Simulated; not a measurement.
Consider the ligand exchange at the Al–C bond: `[CH3][AlH][C](=N)Cl` + HCl → `[CH3][AlH][Cl]` + `N=CCl`.

Calculated with an electronic-structure code (gas phase, PBE0-D4/def2-TZVP geometries, no zero-point term in ΔE). CCSD(T)/CBS is the MP2 limit (def2-TZVPP, def2-QZVPP) plus CCSD(T) − MP2 in def2-TZVPP, frozen cores. This one scheme is used for every species. Each species was taken in one conformer, which may not be the lowest.

```json
{"species": "`[CH3][AlH][C](=N)Cl`", "CCSD(T)/CBS(def2) energy (Eh)": "-835.58936"}
{"species": "HCl", "CCSD(T)/CBS(def2) energy (Eh)": "-460.38127"}
{"species": "`[CH3][AlH][Cl]`", "CCSD(T)/CBS(def2) energy (Eh)": "-742.32416"}
{"species": "`N=CCl`", "CCSD(T)/CBS(def2) energy (Eh)": "-553.70684"}
```

Work out ΔE.

ΔE = (-742.32416) + (-553.70684) − (-835.58936) − (-460.38127) = -0.06037 Eh = -158.5 kJ/mol.

Largest T1 diagnostic among the species: 0.012.

Leaving LDA and LC-ωPBE aside and taking each functional with its dispersion term where it has one, the values, not all of them listed here, spread over 15.6 kJ/mol, from r2SCAN0-D4 to revPBE-D4. LDA lies +3.4 kJ/mol from PBE without D4. From r2SCAN to r2SCAN0 (25 % exact exchange), in def2-TZVPP and without D4, ΔE moves by −4.4 kJ/mol. The D4 term adds +5.9 kJ/mol with B3LYP and +3.4 kJ/mol with PBE0; it sums over pairs of atoms, weighted by their polarisabilities, and B3LYP, whose exchange is more repulsive, gets the larger term.

B3LYP here is the variant with VWN-RPA as its local correlation; programs differ in this.

Wall times of runs on species here (2 to 10 atoms): CCSD(T)/def2-QZVPP single point, 0.95 s on 2 threads; LC-wPBE/def2-TZVPP single point (2 runs), 1.2 to 1.3 s each on 2 to 4 threads; PBE0-D4/def2-TZVP relaxation (4 runs), 0.65 to 13 s each on 2 to 4 threads; PBE0-D4/def2-TZVP vibrational analysis (4 runs), 1.5 to 73 s each on 2 to 4 threads. They ran on Arm Neoverse V1 or Intel Xeon Platinum 8581C (where recorded). Some hosts were shared, and the program was a development build.
